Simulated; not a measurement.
All-electron atom: C2+ in [He] 3s2 (not the ground configuration). Calculated with a radial shooting solver on a logarithmic mesh with Libxc functionals: scalar-relativistic Kohn-Sham, PBE, spin-polarised, spherical densities, finite nucleus; Fermi nuclear charge, rms radius 2.4702 fm.

Unscreened Slater integrals over Kohn-Sham orbitals (cm^-1). They are taken over the spin-up orbitals. Empty in this configuration: 2s.

integral,value
"F0(3s,3s)",62376
"F0(3s,1s)",92680
"G0(3s,1s)",4216.2
"F0(3s,2s)",80037
"G0(3s,2s)",6733.4
"F0(1s,1s)",770190
"F0(1s,2s)",223380
"G0(1s,2s)",20409
"F0(2s,2s)",158730

Time and hardware: the run behind this needed 0.1 s on one thread (processor not recorded).
